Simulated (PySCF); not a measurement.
# Core levels of Au(CO)F, CAuFO

Cartesian coordinates in Å; atom numbers follow the order of the lines, from 1:
```xyz
4

Au    0.040   -0.022   -0.742
C    -0.009   -0.022    1.117
O    -0.038   -0.024    2.249
F     0.090   -0.022   -2.654
```

Method: core levels at PBE0/pcJ-1 (dyall-v2z on Au), isolated molecule, finite nuclei, structure from PBE0-D3(BJ)/def2-SVP; PySCF 2.14.0.

Spinor energies are not binding energies: they lack relaxation and carry the functional's self-interaction error, while the splittings of deep shells compare well with spectra.

Task: List the spinor energies −ε of Au1 between 25 eV and 9 keV with their spin–orbit splittings (2c X2C, spin–orbit coupling included (SNSO)).

Result: 
```csv
shell,−ε (eV),splitting (eV)
3s,3386.3,
3p1/2,3121.0,406.04
3p3/2,2715.0,
3d3/2,2275.9,87.09
3d5/2,2188.8,
4s,746.8,
4p1/2,633.2,97.84
4p3/2,535.4,
4d3/2,349.6,18.45
4d5/2,331.1,
4f5/2,91.30,3.84
4f7/2,87.46,
5s,116.03,
5p1/2,78.66,16.78
5p3/2,61.88,
```

Task: What binding energies does ΔSCF with one localised hole give?

Result: 
```csv
atom,line,binding energy (eV),−ε less binding energy (eV),partner line (eV)
Au1,4f7/2,92.49,-5.03,4f5/2 96.33
```

−ε falls short of the binding energy where the functional's self-interaction lifts the orbital by more than relaxation lowers the ion. The partner line adds the orbital splitting. Absolute values are off by a few eV, shifts between compounds are better.

Cost: the PySCF run behind this (4 atoms in its input) took 92 s of wall time on one thread of Intel Xeon Platinum 8375C, with a peak memory of 1.2 GiB. The host was shared with other jobs, which can slow a run.
